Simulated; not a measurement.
System: SiH, charge 1, singlet. The singlet is the ground state. SiH+ (parent SMILES [SiH], singlet).
B3LYP-D3(BJ)/def2-TZVP minimum from the program:
```
Si
H 1 1.5149
```
Charge +1, spin multiplicity 1.

Total energies in aug-cc-pV(Q+d)Z, 4 correlated electrons, 5 frozen orbitals. Radicals and triplets start from unrestricted determinants; spin-orbit coupling is neglected. Correlated methods leave the cores frozen. No relativity. The restricted determinant of HSi+ (parent SMILES [SiH], singlet) is unstable towards broken spin symmetry in at least one set run.

| method | program | energy (Eh) | error against FCI (mEh) |
|---|---|---|---|
| HF | unnamed code | -289.16724 | 97.61 |
| MP2 | unnamed code | -289.24190 | 22.96 |
| CCSD | unnamed code | -289.26264 | 2.21 |
| CCSD(T) | unnamed code | -289.26441 | 0.44 |
| CCSDT(Q) | unnamed code | -289.26484 | 0.01 |
| FCI | unnamed code | -289.26485 | 0.00 |

Rough core times of the program's runs on a shared machine: CCSD(T) under 20 s, CCSDT(Q) 30 s, FCI 2 min.
